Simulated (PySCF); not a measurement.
Cartesian coordinates in Å; atom numbers follow the order of the lines, from 1:
```xyz
13

Au    1.4032    0.9948   -2.8807
P     0.5049    0.3315   -0.9939
C    -0.8338    1.0444   -0.1938
C    -1.3346    0.5401    1.0025
C    -0.8068   -0.5748    1.6572
C     0.2833   -1.3007    1.1726
C     0.9580   -0.9946   -0.0056
H    -1.2950    1.9223   -0.6534
H    -2.1912    1.0481    1.4540
H    -1.2695   -0.8952    2.5930
H     0.6294   -2.1618    1.7520
H     1.8048   -1.6070   -0.3257
F     2.1779    1.6009   -4.5560
```

All values are calculated (PySCF 2.14): NMR shieldings at PBE0/pcSseg-1 (def2-TZVP on Au)/GIAO, PBE0-D3(BJ)/def2-SVP geometry. scalar relativity only through the core potential, no solvent, one averaged value for each set of equivalent atoms, single conformer.

Chemical shifts δ = σref − σ; 13C (σref 184.41), 1H (σref 31.27) against TMS; 31P (σref 310.13) against H3PO4; 19F (σref 177.25) against CFCl3, all at this level.

```csv
atoms,nucleus,count,δ (ppm)
F13,19F,1,-173.3
C5,13C,1,132.7
P2,31P,1,170.9
H10,1H,1,7.60
C4/C6,13C,2,144.1
H8/H12,1H,2,?
C3/C7,13C,2,150.8
H9/H11,1H,2,?
```

**Question.** Complete the table.

**Answer.** 
- H8/H12: 8.30 ppm, hydrogen on a carbon bonded to C, P
- H9/H11: 8.15 ppm, hydrogen on a carbon bonded to 2 C

Au is described by an effective core potential, so it has no shielding of its own here; spin–orbit effects on the atoms bonded to it, which can be large, are absent, and the values of these neighbours are rough. Shifts are as computed, not scaled to solution data. Of 1211 compounds with measured shifts, 218 miss one by over three times the rms of a fit or turn the order of signals round; such compounds aren't used in these exercises. Unscaled 19F shifts against computed CFCl3 carry errors that often reach 10 to 50 ppm. Experimental scales use liquid or dissolved standards, which lie at an offset from isolated H3PO4.

The PBE0/pcSseg-1 Au:def2-TZVP NMR shielding run behind this (13 atoms in its input) took 34 s on one thread of Arm Neoverse V2, with a peak memory of 1.1 GiB. The host was shared with other jobs, which can slow a run.
